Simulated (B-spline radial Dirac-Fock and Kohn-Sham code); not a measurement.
## Core and valence levels of Ni²⁺

System: the Ni²⁺ ion in the configuration [Ar] 3d8, inside a Watson sphere of charge -2 and radius 3 Å (a model of the Madelung potential; inside it an electron's potential energy is raised by 9.6 eV); nuclear rms radius 3.7757 fm (A = 58).

Input file task.json (cfg lists n, l and occupation; rrms is the nuclear radius in fm):

```json
{"items": [{
  "Z": 28,
  "q": 2,
  "cfg": [[1, 0, 2], [2, 0, 2], [2, 1, 6], [3, 0, 2], [3, 1, 6], [3, 2, 8]],
  "A": 58,
  "rrms": 3.7757,
  "watson": [-2, 3.0],
  "do": ["binding"]
}]}
```

Run with: `python xray_run.py task.json out`

Model: Dirac-Fock energy differences between relaxed states, corrected for Breit and QED terms. Program: a radial finite-basis atomic code. No correlation. Energies are counted from the vacuum level.

All terms are in eV, carry their sign (relaxation lowers the binding energy) and add up to the binding energy; ⟨r⟩ is the mean radius of the orbital in the initial state.

| subshell | −ε (Koopmans) | relaxation | Gaunt | retardation | self-energy | vacuum polarisation | binding energy | ⟨r⟩ (bohr) |
| --- | --- | --- | --- | --- | --- | --- | --- | --- |
| 1s | 8417.0 | -44.59 | -10.49 | 0.66 | -5.09 | 0.45 | 8357.9 | 0.054 |
| 2s | 1061.2 | -21.30 | -0.69 | 0.01 | -0.52 | 0.04 | 1038.8 | 0.243 |
| 2p1/2 | 922.3 | -23.07 | -1.30 | 0.13 | 0.06 | 0.00 | 898.1 | 0.213 |
| 2p3/2 | 904.5 | -22.80 | -0.90 | 0.15 | 0.02 | 0.00 | 881.0 | 0.216 |
| 3s | 146.0 | -5.08 | -0.07 | 0.00 | -0.08 | 0.01 | 140.8 | 0.741 |
| 3p1/2 | 101.5 | -4.72 | -0.13 | 0.02 | 0.01 | 0.00 | 96.65 | 0.774 |
| 3p3/2 | 99.13 | -4.58 | -0.08 | 0.02 | 0.00 | 0.00 | 94.49 | 0.784 |
| 3d | 28.43 | -3.54 | 0.01 | 0.00 | 0.00 | 0.00 | 24.90 | 0.952 |

For the deepest level, K (1s), the Breit terms make up -0.118 % of the binding energy, QED -0.055 % and orbital relaxation -0.533 %.

Spin-orbit splittings: 2p 17.10 eV, 3p 2.17 eV.

Values without a named source are computed, but for edge energies of neutral atoms, which are taken from tables.
